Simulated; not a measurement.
Computed with an electronic-structure code on PBE0-D4/def2-TZVP structures; ΔE is electronic, products minus reactants. CCSD(T)/CBS is the MP2 limit (def2-TZVPP, def2-QZVPP) plus CCSD(T) − MP2 in def2-TZVPP, frozen cores. DFT in def2-TZVPP. B3LYP here is the variant with VWN-RPA as its local correlation; programs differ in this. For Br outer-core shells are correlated without core-valence functions, which leaves a few kJ/mol of doubt a bond. Scalar relativity is left out up to krypton. Each species was taken in one conformer, which may not be the lowest.

Reaction (ligand exchange at the Si–N bond): `CN[Si](O)(F)Cl` + HBr → `O[Si](F)(Cl)Br` + CH₃NH₂

`CN[Si](O)(F)Cl`:

Z-matrix (Å, degrees):
```
C
N 1 1.451
H 1 1.095 2 112.9
H 1 1.093 2 110.8 3 121.9
H 1 1.092 2 109.6 3 -119.8
Si 2 1.687 1 124.0 3 90.8
H 2 1.008 1 114.0 3 -63.4
F 6 1.587 2 105.6 1 -179.5
O 6 1.623 2 112.4 1 57.8
Cl 6 2.037 2 115.4 1 -61.4
H 9 0.959 6 116.3 2 49.2
```

HBr:

Cartesian coordinates in Å:
```
Br 0.027 0.333 -0.627
H -0.027 -0.333 0.627
```

`O[Si](F)(Cl)Br`:

Cartesian coordinates in Å:
```
O -0.959 0.760 -0.528
Si 0.099 -0.240 0.167
F 0.087 -1.656 -0.534
Cl 1.994 0.465 0.013
Br -0.496 -0.500 2.244
H -0.725 1.171 -1.363
```

CH₃NH₂:

```xyz
7

C    -0.150    0.467   -0.287
N     0.450   -0.528    0.586
H    -0.963    0.101   -0.930
H     0.621    0.892   -0.934
H    -0.546    1.287    0.317
H     0.833   -1.292    0.045
H    -0.246   -0.927    1.203
```

(1) Is it downhill or uphill in electronic energy at CCSD(T)/CBS, and by how much? (Estimate.)

(2) What do these levels give: B3LYP-D4, r2SCAN, PBE0, B3LYP, MP2/def2-QZVPP, HF/CBS(def2)? (An estimate is asked.)

Largest T1 diagnostic among the species: 0.010.

Answers

(1) Computed: Downhill: ΔE = -12.8 kJ/mol.

(2) The program gave: B3LYP-D4 -9.1, r2SCAN -14.6, PBE0 -17.4, B3LYP -12.5, MP2/def2-QZVPP -15.0, HF/CBS(def2) -9.3 kJ/mol.

The D4 term adds +3.4 kJ/mol with B3LYP and +2.3 kJ/mol with PBE0; it sums over pairs of atoms, weighted by their polarisabilities, and B3LYP, whose exchange is more repulsive, gets the larger term.

Wall-clock times of runs on species here (2 to 11 atoms): PBE0-D4/def2-TZVPP single point (4 runs), 0.5 to 3.5 s each on 2 to 4 threads; B3LYP-D4/def2-TZVPP single point (4 runs), 0.55 to 5.5 s each on 2 to 4 threads; CCSD(T)/def2-QZVPP single point, 6.5 s on 2 threads; PBE0-D4/def2-TZVP relaxation (4 runs), 2.5 to 47 s each on 2 to 4 threads; PBE0-D4/def2-TZVP vibrational analysis (3 runs), 3.5 s to 1.8 min each on 2 to 4 threads; CCSD(T)/def2-TZVPP single point (4 runs), 0.89 s to 4.9 min each on 2 to 4 threads. They ran on AMD EPYC 7R13 or Arm Neoverse V2 (where recorded). Some hosts were shared, and the program was a development build.
